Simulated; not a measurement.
Isolated molecules relaxed with PBE0-D4/def2-TZVP; ΔE leaves out vibrations. CCSD(T)/CBS adds triple-zeta CCSD(T) − MP2 to the extrapolated MP2 energy (def2 sets, frozen cores). This one scheme is used for every species. DFT in def2-TZVPP. B3LYP here is the variant with VWN-RPA as its local correlation; programs differ in this. One conformer a species, not always the lowest.

Reaction (ligand exchange at a B–O bond): `CCOB(Cl)Cl` + CH₃SH → `CSB(Cl)Cl` + `CCO`

`CCOB(Cl)Cl`:

Cartesian coordinates in Å:
```
C 0.784 1.026 -0.690
C -0.554 0.347 -0.537
O -0.385 -1.024 -0.178
B -0.336 -1.487 1.068
Cl -0.515 -0.452 2.486
Cl -0.086 -3.206 1.308
H 0.641 2.054 -1.029
H 1.401 0.503 -1.423
H 1.319 1.052 0.262
H -1.101 0.338 -1.481
H -1.168 0.850 0.215
```

CH₃SH:

Z-matrix (Å, degrees):
```
C
S 1 1.806
H 1 1.089 2 111.5
H 1 1.089 2 111.5 3 -123.8
H 1 1.090 2 106.2 3 118.1
H 2 1.342 1 97.1 3 61.9
```

`CSB(Cl)Cl`:

Z-matrix (Å, degrees):
```
C
S 1 1.807
H 1 1.088 2 110.7
H 1 1.088 2 110.7 3 -122.1
H 1 1.089 2 106.4 3 118.9
B 2 1.776 1 104.2 3 61.2
Cl 6 1.750 2 117.2 1 180.0
Cl 6 1.751 2 123.3 1 -0.0
```

`CCO`:

```xyz
9

C     0.883   -0.111    0.206
C    -0.451    0.422   -0.272
O    -1.409   -0.597   -0.473
H     1.612    0.697    0.303
H     1.275   -0.850   -0.496
H     0.787   -0.589    1.186
H    -0.337    0.911   -1.242
H    -0.828    1.180    0.429
H    -1.532   -1.062    0.358
```

(1) Is it downhill or uphill in electronic energy at CCSD(T)/CBS, and by how much? (Estimate.)

(2) What do these levels give: PBE-D4, PBE0-D4, B3LYP-D4, B3LYP, r2SCAN0, HF/def2-SVP, CCSD(T)/def2-SVP, MP2/def2-TZVPP, CCSD(T)/def2-TZVPP, HF/def2-QZVPP, SCS-MP2/def2-QZVPP, MP2/CBS(def2)? (Estimate.)

Largest T1 diagnostic among the species: 0.012.

Answers

(1) The calculation gave: Uphill: ΔE = +58.8 kJ/mol.

(2) Computed: PBE-D4 48.3, PBE0-D4 53.0, B3LYP-D4 62.2, B3LYP 64.3, r2SCAN0 58.5, HF/def2-SVP 86.4, CCSD(T)/def2-SVP 73.3, MP2/def2-TZVPP 56.3, CCSD(T)/def2-TZVPP 62.1, HF/def2-QZVPP 81.3, SCS-MP2/def2-QZVPP 60.4, MP2/CBS(def2) 53.0 kJ/mol.

Leaving LDA and LC-ωPBE aside and taking each functional with its dispersion term where it has one, the values, not all of them listed here, spread over 23.3 kJ/mol, from revPBE-D4 to CAM-B3LYP-D4. LDA lies +5.3 kJ/mol from PBE without D4. From BLYP to BHLYP (50 % exact exchange), in def2-TZVPP and without D4, ΔE moves by +9.2 kJ/mol.

Wall times of runs on species here (6 to 11 atoms): revPBE-D4/def2-TZVPP single point (4 runs), 0.3 to 11 s each on 2 to 4 threads; CCSD(T)/def2-SVP single point (4 runs), 0.2 to 24 s each on 2 to 4 threads; CAM-B3LYP-D4/def2-TZVPP single point (4 runs), 0.45 to 28 s each on 2 to 4 threads; CCSD(T)/def2-QZVPP single point, 14 s on 4 threads; PBE0-D4/def2-TZVP relaxation (4 runs), 2.7 to 92 s each on 2 to 4 threads, plus one NVIDIA H100 GPU for one of the runs; PBE0-D4/def2-TZVP vibrational analysis (3 runs), 7.5 to 97 s each on 2 to 4 threads. They ran on Arm Neoverse V2 or Intel Xeon 6975P-C (where recorded). Some hosts and some GPUs were shared with other jobs. The program was a development build.
